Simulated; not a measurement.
Reactions of C2H6BN, SMILES `BCC=N`.

Calculated with an electronic-structure code (gas phase, PBE0-D4/def2-TZVP geometries, no zero-point term in ΔE). CBS: MP2 limit from def2 TZ/QZ plus the TZ coupled-cluster correction, frozen cores. This one scheme is used for every species, atoms too. Double bonds are as drawn, so ΔE can hold a change between cis and trans. No spin–orbit coupling; open shells (•) take unrestricted orbitals. Spin–orbit coupling would lower the free atoms: a little for B, C. Bonds to Se are less sure, by a few kJ/mol each and by 10 to 20 or more in all where they break to atoms, as the def2 sets lack core-valence functions. Scalar relativity is left out up to krypton. One conformer a species, not always the lowest.

| reaction | CCSD/CBS(def2) (kJ/mol) | CCSD(T)/CBS(def2) (kJ/mol) |
| --- | --- | --- |
| `BCC=N` + H₂Se → `N=C[SeH]` + `BC` | 8 | 6 |
| `BCC=N` + `NC/N=C/[SiH3]` → `B/C=N/CN` + `N=CC[SiH3]` | -10 | -11 |
| `BCC=N` → `B/C=N/C` | 36 | 35 |
| `BCC=N` → B• + 2 C• + 6 H• + N• | 3740 | 3794 |
| `BCC=N` → `CC1BN1` | -43 | -45 |
| `BCC=N` + `N[SiH]([SiH3])S` → `BN[SiH]([SiH3])S` + `CC=N` | -139 | -142 |
| `BCC=N` → `BC(C)=N` | 6 | 4 |

Largest T1 diagnostic: 0.015, for `BC(C)=N`.

Wall times of runs on species here (3 to 13 atoms): PBE0-D4/def2-TZVP relaxation (13 runs), 3.7 to 83 s each; PBE0-D4/def2-TZVP vibrational analysis (10 runs), 4.5 s to 2.5 min each. They ran on 2 to 4 threads of various AMD EPYC, Arm Neoverse and Intel Xeon processors (where recorded). Some hosts were shared with other jobs. The program was a development build.
